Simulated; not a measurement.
Task: Species: Ac2+. Configuration: [Rn] 7s1. Method: scalar-relativistic Kohn-Sham, PBEsol, spin-unpolarised, spherical densities, point nucleus; computed with a radial shooting solver on a logarithmic mesh with Libxc functionals. Some entries of the table are withheld. Estimate them.

orbital  occ.  eigenvalue (hartree)  <r^2> (bohr^2)  r(max) (bohr)
1s          2             -3935.994       0.0002868       0.008605
2s          2             -727.0502        0.004306        0.05077
2p          6             -610.3949        0.003792        0.04303
3s          2             -181.6898         0.02759         0.1435
3p          6             -149.0390         0.02927         0.1455
3d         10             -119.3286         0.02432         0.1188
4s          2             -45.52430          0.1286            (1)
4p          6                   (2)          0.1493         0.3410
4d         10             -23.64048          0.1640         0.3446
4f         14             -11.57780          0.1688         0.3019
5s          2             -10.17868          0.5693         0.6735
5p          6              -6.95544          0.7266         0.7485
5d         10              -3.46484           1.049         0.8570
6s          2              -2.00904           2.825          1.459
6p          6                   (3)           4.223          1.741
7s          1              -0.53931           15.07          3.389

Result: 
(1) 4s r(max) (bohr): 0.3203
(2) 4p eigenvalue (hartree): -34.84979
(3) 6p eigenvalue (hartree): -1.24489

The run behind this needed 0.17 s of wall time on one thread (processor not recorded).
